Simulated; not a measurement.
Isolated molecules relaxed with PBE0-D4/def2-TZVP; ΔE leaves out vibrations. CBS: MP2 limit from def2 TZ/QZ plus the TZ coupled-cluster correction, frozen cores. This one scheme is used for every species. Functionals use def2-TZVPP. Scalar relativity is left out up to krypton. One conformer a species, not always the lowest.

Reaction (formal exchange of groups at the Al–Zn bond): `[F][Al]([F])[Zn][O][SiH3]` + hydrogen peroxide → `[OH][Al]([F])[F]` + `[OH][Zn][O][SiH3]`

| level | ΔE (kJ/mol) |
| --- | --- |
| PBE-D4 | -398.7 |
| CAM-B3LYP | -436.5 |

(1) What does CCSD(T)/CBS give? (Best estimate.)

Largest T1 diagnostic among the species: 0.016.

Answers

(1) The program gave: -452.9 kJ/mol. The listed levels differ from it by 54.2, 16.4 kJ/mol.

Leaving LDA and LC-ωPBE aside and taking each functional with its dispersion term where it has one, the values, not all of them listed here, spread over 54.6 kJ/mol, from PBE-QIDH to revPBE-D4. LDA lies −15.4 kJ/mol from PBE without D4. From PBE to PBE0 (25 % exact exchange), in def2-TZVPP and without D4, ΔE moves by −19.0 kJ/mol. At CCSD(T), def2-SVP lies +36.7 kJ/mol from the extrapolated value and def2-TZVPP +6.0 kJ/mol.

Wall-clock times of runs on species here (4 to 9 atoms): CCSD(T)/def2-SVP single point (2 runs), 0.2 to 1.2 s each on 2 threads; PBE0-D4/def2-TZVP vibrational analysis (4 runs), 4 to 68 s each on 2 to 4 threads, plus one NVIDIA H100 GPU for one of the runs. They ran on AMD EPYC 7R13 or Arm Neoverse V2 (where recorded). Some hosts and some GPUs were shared, and the program was a development build.
